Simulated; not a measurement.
Intended: C4H12O4Ti (SMILES C[O][Ti]([O]C)([O]C)[O]C), singlet, geometry from GFN2-xTB (such geometries of metal compounds can be far from the true shape), HF/STO-3G.

Input for the program:
Input:
```yaml
crystal:
  periodic: [false, false, false]
  atoms:
    - {symbol: Ti, position_ang: [0.19602624, -0.03307698, 0.08517431]}
    - {symbol: O, position_ang: [-1.51939867, 0.14731289, 0.35357079]}
    - {symbol: C, position_ang: [-1.98994423, 0.64490125, 1.57025692]}
    - {symbol: H, position_ang: [-1.59867019, 1.66230384, 1.74866106]}
    - {symbol: H, position_ang: [-3.08982221, 0.68845792, 1.54398018]}
    - {symbol: H, position_ang: [-1.68060457, -0.00915351, 2.40409188]}
    - {symbol: O, position_ang: [0.33180974, -0.84766475, -1.42954178]}
    - {symbol: C, position_ang: [-0.42435284, -0.66480244, -2.58306497]}
    - {symbol: H, position_ang: [0.01990371, 0.11992038, -3.21776086]}
    - {symbol: H, position_ang: [-0.44832220, -1.60085573, -3.16140320]}
    - {symbol: H, position_ang: [-1.46054878, -0.38028409, -2.32597764]}
    - {symbol: O, position_ang: [0.88996103, -0.95604241, 1.37931825]}
    - {symbol: C, position_ang: [0.88730172, -2.34777466, 1.38082381]}
    - {symbol: H, position_ang: [1.41376826, -2.74208824, 0.49486502]}
    - {symbol: H, position_ang: [1.39712590, -2.71598517, 2.28409083]}
    - {symbol: H, position_ang: [-0.14871883, -2.73233309, 1.38303900]}
    - {symbol: O, position_ang: [0.89298050, 1.55622209, 0.11421783]}
    - {symbol: C, position_ang: [0.65260328, 2.51505484, -0.86437782]}
    - {symbol: H, position_ang: [-0.40364078, 2.48363879, -1.19361958]}
    - {symbol: H, position_ang: [0.86303675, 3.51669816, -0.45871038]}
    - {symbol: H, position_ang: [1.30744687, 2.35447787, -1.73743967]}
basis:
  gaussian:
    orbitals: STO-3G
hamiltonian:
  xc: hf
scf: {max_iter: 200}
```

The log (banner, timings and long lists left out):

```
Error: invalid value for `basis.gaussian`: such a run doesn't read scf.max_iter; remove what it names
```

### Question
Why isn't this the intended calculation, and what should change?

### Answer
A plane-wave key was typed in a Gaussian-basis run. The program stops before any SCF cycle: `Error: invalid value for 'basis.gaussian': such a run doesn't read scf.max_iter; remove what it names`. Mend: drop it.
```diff
   xc: hf
-scf: {max_iter: 200}
```
The mended run converges to -1292.11781 Eh.
